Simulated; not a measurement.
Reaction (redistribution): `[F][Ge]([SiH3])([SH])[Cl]` + `BC(C)(F)Cl` → `[F][Ge]([SH])([Cl])[Cl]` + `BC(C)(F)[SiH3]`

Program: an electronic-structure code. Geometries: PBE0-D4/def2-TZVP. ΔE: electronic, gas phase. CCSD(T)/CBS adds triple-zeta CCSD(T) − MP2 to the extrapolated MP2 energy (def2 sets, frozen cores). Functionals use def2-TZVPP. For Ge outer-core shells are correlated without core-valence functions, which leaves a few kJ/mol of doubt a bond. Scalar relativity is left out up to krypton. Each species was taken in one conformer, which may not be the lowest. Close contacts that the SMILES don't draw, and that count in the energies: Cl···B 2.08 Å in `BC(C)(F)Cl`.

```csv
level,ΔE (kJ/mol),difference from CCSD(T)/CBS
PBE-D4,-43.8,17.9
PBE0-D4,-53.6,8.1
ωB97X-V,-64.0,-2.3
ωB97M-V,-64.9,-3.2
PBE,-41.9,19.8
PBE0,-52.1,9.6
HF/def2-TZVPP,-78.8,-17.1
CCSD(T)/def2-TZVPP,-63.9,-2.2
HF/def2-QZVPP,-79.1,-17.4
MP2/CBS(def2),-65.2,-3.5
CCSD(T)/CBS,-61.7,0
```

Largest T1 diagnostic among the species: 0.013.

The D4 term adds −3.1 kJ/mol with B3LYP and −1.5 kJ/mol with PBE0; it sums over pairs of atoms, weighted by their polarisabilities, and B3LYP, whose exchange is more repulsive, gets the larger term. From PBE to PBE0 (25 % exact exchange), in def2-TZVPP and without D4, ΔE moves by −10.2 kJ/mol.

B3LYP here is the variant with VWN-RPA as its local correlation; programs differ in this.

CCSD(T)/CBS has its own doubt, a few kJ/mol and more with outer-core shells, so smaller differences from it don't rank the levels.

Wall times of runs on species here (6 to 13 atoms): PBE-D4/def2-TZVPP single point (4 runs), 1.1 to 3.2 s each; wB97X-V/def2-TZVPP single point (4 runs), 3 to 13 s each; MP2/def2-QZVPP single point (4 runs), 10 to 28 s each; CCSD(T)/def2-TZVPP single point (4 runs), 59 s to 5.1 min each. They ran on 4 threads of various AMD EPYC and Arm Neoverse processors. The hosts were shared with other jobs. The program was a development build.
